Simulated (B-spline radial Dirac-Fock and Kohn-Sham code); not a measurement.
## How the binding energies of Po⁷⁵⁺ add up

System: polonium as Po⁷⁵⁺, 1s2 2s2 2p5; nuclear rms radius 5.5628 fm (A = 209).

Method: ΔSCF Dirac-Fock with Breit, self-energy and vacuum polarisation, finite nucleus, configuration average. Computed with a radial B-spline solver. No correlation. Energies are counted from the vacuum level.

All terms are in eV, carry their sign (relaxation lowers the binding energy) and add up to the binding energy; ⟨r⟩ is the mean radius of the orbital in the initial state.

```
subshell  −ε (Koopmans)  relaxation    Gaunt  retardation  self-energy  vacuum polarisation  binding energy  ⟨r⟩ (bohr)
      1s       101538.2      -22.62  -350.36        26.41      -240.15                52.86        101004.4       0.016
      2s        24203.3       -2.48   -40.16         2.55       -39.00                 8.11         24132.3       0.063
      2p        21964.7       -3.10   -52.04         9.32        -3.70                 0.16         21915.3       0.060
```

For the deepest level, K (1s), the Breit terms make up -0.321 % of the binding energy, QED -0.185 % and orbital relaxation -0.022 %.

Going to the tabulated ground configuration of the next ion removes an electron from L2,3 (2p), computed at 21915.3 eV. NIST lists 21050 ± 100 eV as the ionisation energy of this species (theoretical), -865.30 eV from the computed value. Where a p, d or f shell is open in either ion the computed value averages over both j values and all terms, while the table refers to the lowest levels; that difference holds spin-orbit splitting (largest in heavy or highly charged ions), term energies where several electrons share open shells, and correlation, and it can reach 10 % or more.
